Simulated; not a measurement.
Starting geometry of a relaxation: WF6 (intended: bonds 6 F–W), every atom displaced at random, sigma 0.20 A.

```xyz
7

W      0.0514    -0.2096     0.4749
F      0.9507    -0.0314    -1.3474
F     -1.0691     0.0795     1.4313
F     -1.1671     0.9336    -1.5542
F     -0.9732    -1.4589    -0.2973
F      0.8896     1.8700     0.2172
F      1.3177    -1.1833     1.0755
```
Charge 0, spin multiplicity 3.

**Question.** Describe the outcome of relaxing it with PBE0/def2-TZVP with def2 ECPs, unrestricted.

**Answer.** After 17 energy evaluations the energy has fallen by 137.8 kcal/mol and the intended bonds are there. Against the start: Newly counted as bonds: W1–F4 (2.63 → 2.02 Å). The end point (C2v): minimum.

Final geometry:
Distances (Å): W1–F2 2.021, W1–F3 1.817, W1–F4 2.021, W1–F5 1.881, W1–F6 1.881, W1–F7 1.817; angles (°): F2–W1–F3 148.1, F2–W1–F4 57.0, F2–W1–F5 89.2, F2–W1–F6 89.2, F2–W1–F7 91.1, F3–W1–F4 91.1, F3–W1–F5 90.4, F3–W1–F6 90.4, F3–W1–F7 120.8, F4–W1–F5 89.2, F4–W1–F6 89.2, F4–W1–F7 148.1, F5–W1–F6 178.3, F5–W1–F7 90.4, F6–W1–F7 90.4.

Another start of this set ends 2.75 kcal/mol lower at this level (same bonds; that end against this one: sorted bond angles differing by up to 17°; C2). At the end point <S²> = 2.01. Spin–orbit coupling is left out, which matters for heavy atoms. The multiplicity was held at 3, so this is an excited state: the ground state of WF6 (d0) is a closed-shell octahedral singlet, which was not computed here. Bonds are judged by distance (1.2 times the sum of covalent radii, 1.32 for bridging hydrogen, 1.5 where pieces are held stiffly; atoms across a flat four-ring of two O, N, S or halogen bridges, and doubly bridged s-block atoms, are not joined).
